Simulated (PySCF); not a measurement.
# Vertical excitation energies

Compound: C₁₀H₁₅N.
Cartesian coordinates in Å at the PBE0-D3(BJ)/def2-SVP level; atoms count from 1:
```xyz
26
C10H15N angstrom
C      2.9819   -0.0130   -1.2987
C      2.3327    1.0720   -0.4476
N      1.4282    0.5752    0.5623
C      1.9646    0.2261    1.8492
C      0.1272    0.2333    0.2524
C     -0.4126    0.4126   -1.0399
C     -1.7323    0.0809   -1.3205
C     -2.5895   -0.4521   -0.3520
C     -4.0005   -0.8455   -0.6812
C     -2.0532   -0.6322    0.9257
C     -0.7360   -0.3055    1.2298
H      3.5751   -0.6994   -0.6745
H      2.2218   -0.6115   -1.8229
H      3.6534    0.4259   -2.0529
H      1.7971    1.7903   -1.0889
H      3.1113    1.6624    0.0615
H      1.4559    0.7612    2.6718
H      3.0271    0.5000    1.8836
H      1.8895   -0.8566    2.0629
H      0.2022    0.8158   -1.8445
H     -2.1053    0.2414   -2.3366
H     -4.0506   -1.8690   -1.0914
H     -4.4423   -0.1746   -1.4335
H     -4.6437   -0.8219    0.2110
H     -2.6862   -1.0408    1.7194
H     -0.3820   -0.4636    2.2482
```

Method used: TDDFT CAM-B3LYP/def2-SVPD, vertical, gas phase, core orbitals frozen in the response (PySCF).

Problem. List the vertical singlet excitations with oscillator strengths and describe the spectrum.

Solution. 

| state | λ (nm) | E (eV) | f | main configurations (H = HOMO, L = LUMO) |
| --- | --- | --- | --- | --- |
| S1 | 272.8 | 4.54 | 0.043 | H→L (91%) |
| S2 | 237.6 | 5.22 | 0.081 | H→L+1 (87%) |
| S3 | 232.5 | 5.33 | 0.261 | H→L+2 (86%) |
| S4 | 210.7 | 5.88 | 0.0030 | H→L+3 (81%) |
| S5 | 206.0 | 6.02 | 0.0078 | H→L+4 (80%) |
| S6 | 196.9 | 6.30 | 0.0084 | H→L+5 (54%), H→L+8 (27%) |
| S7 | 193.7 | 6.40 | 0.0066 | H→L+8 (52%), H→L+5 (20%), H→L+6 (14%) |
| S8 | 193.2 | 6.42 | 0.0051 | H→L+6 (67%), H→L+5 (10%) |
| S9 | 186.4 | 6.65 | 0.590 | H-1→L (74%) |
| S10 | 185.7 | 6.68 | 0.185 | H-1→L+2 (52%), H-2→L (18%) |

Triplets (Tamm–Dancoff): T1 3.69 eV, H→L (91%); T2 3.76 eV, H→L+2 (69%), H-1→L (12%); T3 4.57 eV, H-1→L (81%), H→L+2 (13%); T4 5.17 eV, H→L+1 (86%).

The lowest singlet comes at 273 nm (438 kJ/mol) in the ultraviolet; it is of moderate strength; its leading configuration is HOMO→LUMO (91%). The strongest level in the table is S9 at 6.65 eV (186 nm, f = 0.590). Löwdin shares by element: HOMO carbon 33% or more, nitrogen 28% (atoms not listed hold the other 39%); LUMO carbon 66% or more (atoms not listed hold the other 34%). The oscillator strengths of these states sum to 1.192; summed over the whole spectrum of an exact calculation they would give the number of electrons, 82 (Thomas–Reiche–Kuhn). Weighted by f, the mean energy of these states is 6.18 eV. Of the 10 states listed, 5 reach f = 0.01 and none stays under 0.0005. Only the lowest 10 singlets were computed, as vertical energies without vibronic structure.

One conformer stands for the species.

Cost: the TDDFT CAM-B3LYP/def2-SVPD run behind this (26 atoms in its input) took 3.3 min of wall time on 2 threads of AMD EPYC, with a peak memory of 2.2 GiB. The host was shared, so the time is rough.
